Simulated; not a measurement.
**AsSi16H36 nanodot (central Si replaced) (charge 0, multiplicity 2)**

Computed with PBE-D3(BJ)/def2-SVP.

```yaml
highest_occupied_spin_orbital: -4.05 eV
dipole_moment: 0.261 e·Å
vertical ionisation energy (Delta-SCF): 5.69 eV
vertical electron affinity (Delta-SCF): 2.00 eV
total_energy: -6884.9458 Ha
```

```xyz
53

As     0.0255     0.0253     0.2585
Si    -1.7402    -1.5242     1.3282
Si    -1.3429     1.1601    -1.3436
Si     1.3894    -1.3388    -1.1665
Si     1.6892     1.7682     1.0435
Si    -3.8853    -2.0206     0.4896
Si    -2.1888    -0.2886    -2.9933
Si    -1.9347    -0.4091     3.3952
Si    -3.1674     2.1532    -0.2132
Si     0.2165    -3.2672    -1.8741
Si    -0.6849    -3.5440     1.9164
Si    -0.2335     2.9650    -2.3722
Si     0.2640     3.3914     1.9789
Si     3.3336    -2.0091    -0.0150
Si     2.2197    -0.2704    -3.0930
Si     2.5849     0.5756     2.8763
Si     3.4620     2.7566    -0.1532
H     -3.7949    -3.0655    -0.5905
H     -4.5442    -0.7926    -0.0814
H     -4.7731    -2.5487     1.5916
H     -1.0919    -1.0862    -3.6450
H     -2.8501     0.5643    -4.0456
H     -3.2071    -1.2358    -2.4255
H     -0.5533    -0.0655     3.8957
H     -2.7294     0.8660     3.3015
H     -2.5975    -1.3118     4.4040
H     -2.8542     3.6006     0.0598
H     -4.3778     2.0836    -1.1072
H     -3.4704     1.4644     1.0864
H      0.7553    -4.4812    -1.1658
H      0.4309    -3.4426    -3.3557
H     -1.2597    -3.1598    -1.6053
H     -1.1156    -3.9753     3.2958
H      0.8112    -3.3636     1.9331
H     -1.0257    -4.6441     0.9469
H      0.1450     3.9935    -1.3440
H      0.9866     2.5628    -3.1481
H     -1.2272     3.5818    -3.3248
H      0.8521     3.9509     3.2489
H     -0.0085     4.5313     1.0347
H     -1.0517     2.7353     2.3208
H      4.1020    -0.8119     0.4767
H      4.1879    -2.7454    -1.0152
H      3.0323    -2.9250     1.1363
H      3.0425     0.9400    -2.7511
H      3.1108    -1.2857    -3.7641
H      1.1306     0.1143    -4.0538
H      2.0783     1.1333     4.1811
H      4.0901     0.6431     2.8793
H      2.1712    -0.8738     2.7993
H      4.1696     3.7772     0.7064
H      4.4607     1.7010    -0.5450
H      2.9690     3.4476    -1.3951
```
Charge 0, spin multiplicity 2.
